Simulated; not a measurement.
Gas-phase electronic energies from the program, PBE0-D4/def2-TZVP geometries. CCSD(T)/CBS is the MP2 limit (def2-TZVPP, def2-QZVPP) plus CCSD(T) − MP2 in def2-TZVPP, frozen cores. This one scheme is used for every species. DFT in def2-TZVPP. B3LYP here is the variant with VWN-RPA as its local correlation; programs differ in this. One conformer a species, not always the lowest.

Reaction (ligand exchange at the Si–C bond): `C#C[SiH]([SiH3])Cl` + `BO` → `BO[SiH]([SiH3])Cl` + `C#C`

| level | ΔE (kcal/mol) |
| --- | --- |
| B3LYP-D4 | -11.9 |
| B2PLYP | -11.9 |
| PBE | -8.6 |
| PBE0 | -9.8 |
| HF/def2-TZVPP | -15.4 |
| CCSD(T)/def2-TZVPP | -11.7 |
| HF/def2-QZVPP | -15.7 |
| MP2/def2-QZVPP | -11.3 |

(1) What does CCSD(T)/CBS give? (Estimate.)

Largest T1 diagnostic among the species: 0.014.

Results:

(1) The calculation gave: -12.1 kcal/mol. The listed levels differ from it by 0.2, 0.2, 3.5, 2.3, -3.3, 0.4, -3.6, 0.8 kcal/mol.

From PBE to PBE0 (25 % exact exchange), in def2-TZVPP and without D4, ΔE moves by −1.2 kcal/mol. In def2-TZVPP, CCSD(T) changes the Hartree–Fock value by +3.6 kcal/mol (the triples alone add +0.7 kcal/mol) and MP2 changes it by +4.4 kcal/mol.

CCSD(T)/CBS has its own doubt, a few kJ/mol and more with outer-core shells, so smaller differences from it don't rank the levels.

Wall times of runs on species here (4 to 11 atoms): PBE0-D4/def2-TZVPP single point (4 runs), 0.4 to 4.2 s each; CCSD(T)/def2-TZVPP single point (4 runs), 1.1 s to 3.3 min each. They ran on 2 to 4 threads of Arm Neoverse V1 or Arm Neoverse V2 (where recorded). Some hosts were shared, and the program was a development build.
